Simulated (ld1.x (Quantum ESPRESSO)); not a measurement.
**Scattering properties, TM potential for Mg**

ld1.x (Quantum ESPRESSO) 7.5 input, shortened:

```
&input
   title='Mg', zed=12., rel=1, dft='PZ', iswitch=3,
   config='[Ne] 3s2 3p0 3d-2'
 /
 &inputp
   pseudotype=2, tm=.true., lloc=2,
   nlcc=.false.
 /
3
2S  1  0   2.00   0.00  0.95  0.95  0.0
2P  2  1   6.00   0.00  1.30  1.30  0.0
3D  3  2  -2.00  -0.10  1.15  1.15  0.0
 &test
   configts(1)='2s2 2p6 3s2 3p0'
 /
```

Occupied shells without a wave of their own: 3s. They enter only through the test configuration that unscreens the potential.

The phase is arctan(r·u′/u) with u = r·R(r), unwrapped; energies in Ry, scanned from -8 to 5 Ry. A pole is an energy at which the radial function vanishes at the test radius. The pseudo phase is shifted by a multiple of π to meet the all-electron one at the reference energy, and phase errors are pseudo minus all-electron; the curves can meet again beyond the range given. Levels narrower than the energy grid can be missing from the lists of poles.

Task: For each channel, where are the poles, and over which energies does the pseudopotential scatter like the atom?

Result:

```tsv
channel	radius (bohr)	reference energy (Ry)	poles, all-electron	poles, pseudo	unbroken range about the reference energy with phases within 0.05 rad	phase error 1 Ry above the reference energy (rad)
s	1.40	-5.83	-5.19	-5.20	below 1.9	-0.001
p	1.40	-3.43	-2.77	-2.77	below 2.0	+0.003
d	1.40	-0.10	none	none	the whole range	+0.000
```

Phases in the p channel:

```
E (Ry)  all-electron  pseudo
 -8.00         1.279   1.280
 -7.52         1.264   1.265
 -7.04         1.246   1.247
 -6.56         1.223   1.224
 -6.08         1.192   1.194
 -5.60         1.148   1.150
 -5.12         1.078   1.081
 -4.64         0.942   0.946
 -4.16         0.566   0.572
 -3.68        -0.647  -0.646
 -3.20        -1.373  -1.373
 -2.72        -1.587  -1.585
 -2.24        -1.687  -1.684
 -1.76        -1.750  -1.746
 -1.28        -1.799  -1.792
 -0.80        -1.841  -1.832
 -0.32        -1.881  -1.870
  0.16        -1.923  -1.908
  0.64        -1.969  -1.949
  1.12        -2.023  -1.996
  1.60        -2.087  -2.050
  2.08        -2.169  -2.115
  2.56        -2.276  -2.198
  3.04        -2.421  -2.305
  3.52        -2.623  -2.448
  4.00        -2.895  -2.639
  4.48        -3.226  -2.891
  4.96        -3.559  -3.191
```

The calculation behind this took 1.3 s (wall time) on one thread (processor not recorded).
